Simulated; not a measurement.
`FC[SiH2]CS` + `C=C(S)OC` → `CO[SiH2]CS` + `C=C(S)CF`  (formal exchange of groups at the Si–C bond)

Program: an electronic-structure code. Geometries: PBE0-D4/def2-TZVP. ΔE: electronic, gas phase. CCSD(T)/CBS adds triple-zeta CCSD(T) − MP2 to the extrapolated MP2 energy (def2 sets, frozen cores). DFT in def2-TZVPP. B3LYP here is the variant with VWN-RPA as its local correlation; programs differ in this. One conformer a species, not always the lowest.

`FC[SiH2]CS`:

Cartesian coordinates in Å:
```
F 1.197 1.248 -1.664
C 0.526 1.546 -0.478
Si 0.575 0.036 0.659
C -0.276 -1.405 -0.188
S -2.040 -1.072 -0.445
H 1.009 2.417 -0.023
H -0.504 1.818 -0.729
H 1.991 -0.301 0.975
H -0.145 0.368 1.921
H -0.131 -2.354 0.332
H 0.145 -1.516 -1.191
H -2.346 -0.786 0.831
```

`C=C(S)OC`:

Cartesian coordinates in Å:
```
C -0.175 1.017 1.046
C -0.163 0.753 -0.261
S -0.530 2.003 -1.444
O 0.168 -0.412 -0.848
C 0.470 -1.489 0.014
H -0.512 1.983 1.392
H 0.160 0.301 1.783
H -1.067 1.167 -2.348
H 0.650 -2.349 -0.627
H 1.366 -1.277 0.605
H -0.367 -1.696 0.689
```

`CO[SiH2]CS`:

```xyz
13

C    -0.949   -1.942   -0.369
O    -0.383   -0.807    0.242
Si    0.629    0.228   -0.538
C     0.947    1.630    0.650
S    -0.601    2.403    1.190
H    -1.528   -1.671   -1.259
H    -1.618   -2.421    0.347
H    -0.179   -2.666   -0.660
H    -0.004    0.730   -1.789
H     1.901   -0.468   -0.890
H     1.544    1.312    1.507
H     1.509    2.411    0.130
H    -1.268    1.263    1.438
```

`C=C(S)CF`:

```xyz
10

C     0.653    1.022   -0.929
C     0.317    0.217    0.070
S     1.299    0.110    1.528
C    -0.954   -0.569    0.112
F    -1.668   -0.444   -1.056
H     1.587    1.569   -0.923
H    -0.016    1.151   -1.770
H     1.100   -1.198    1.764
H    -1.582   -0.224    0.940
H    -0.737   -1.634    0.263
```

```tsv
level	ΔE (eV)
PBE-D4	-1.20
ωB97M-V	-1.36
r2SCAN	-1.33
B3LYP	-1.36
HF/def2-TZVPP	-1.58
MP2/def2-TZVPP	-1.46
CCSD/def2-TZVPP	-1.46
SCS-MP2/def2-QZVPP	-1.49
```

Task: What does CCSD(T)/CBS give? (An estimate is asked.)

Result: Computed: -1.43 eV. The listed levels differ from it by 0.23, 0.07, 0.10, 0.07, -0.15, -0.03, -0.03, -0.06 eV.

Largest T1 diagnostic among the species: 0.012.

In def2-TZVPP, CCSD(T) changes the Hartree–Fock value by +0.16 eV (the triples alone add +0.04 eV) and MP2 changes it by +0.12 eV. From PBE to PBE0 (25 % exact exchange), in def2-TZVPP and without D4, ΔE moves by −0.10 eV.

CCSD(T)/CBS has its own doubt, a few kJ/mol and more with outer-core shells, so smaller differences from it don't rank the levels.

Wall times of runs on species here (10 to 13 atoms): PBE-D4/def2-TZVPP single point (4 runs), 2 to 3.1 s each; PBE0-D4/def2-TZVPP single point (4 runs), 2.1 to 3.9 s each; B97M-V/def2-TZVPP single point, 12 s; MP2/def2-QZVPP single point (4 runs), 16 to 30 s each; CCSD(T)/def2-TZVPP single point (4 runs), 1.7 to 4 min each; PBE0-D4/def2-TZVP vibrational analysis, 3.5 min. They ran on 4 threads of Arm Neoverse V1 or Arm Neoverse V2 (where recorded). Some hosts were shared, and the program was a development build.
